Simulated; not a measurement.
Basis sets compared for Cd(vinyl)2 (C4H6Cd). Charge 0, multiplicity 1. Geometry PBE0-D4/def2-SVP. The program on 4 threads of Arm Neoverse V1 on a shared host; times are rough, and most runs start from earlier orbitals.

```xyz
11

Cd    0.136    0.037    0.466
C    -1.512    1.278    0.834
C    -1.955    2.217   -0.013
H    -2.070    1.169    1.776
H    -1.482    2.418   -0.983
H    -2.827    2.845    0.216
C     1.776   -1.208    0.075
C     1.738   -2.274   -0.737
H     2.744   -0.992    0.550
H     0.831   -2.589   -1.267
H     2.622   -2.901   -0.917
```

In the def2 sets Cd takes a core potential; there is no spin–orbit coupling.

Binding counts from free atoms (Cd singlet, C triplet, H doublet) in the same basis, without a counterpoise term.

| level | functions | energy (Eh) | HOMO (eV) | LUMO (eV) | binding per atom (eV) | wall time |
| --- | --- | --- | --- | --- | --- | --- |
| PBE-D4/def2-SVP | 117 | -323.3554 | -5.91 | -1.43 | 3.99 | 0.95 s |
| PBE0-D4/def2-SVP | 117 | -323.3654 | -7.08 | -0.63 | 3.93 | 1.2 s |

Problem. Estimate the rows for PBE-D4/def2-TZVP, PBE0-D4/def2-TZVP.

Solution. 
```tsv
level	functions	energy (Eh)	HOMO (eV)	LUMO (eV)	binding per atom (eV)	wall time
PBE-D4/def2-TZVP	200	-323.5701	-5.99	-1.55	3.96	1.6 s
PBE0-D4/def2-TZVP	200	-323.5746	-7.13	-0.72	3.89	2.2 s
```
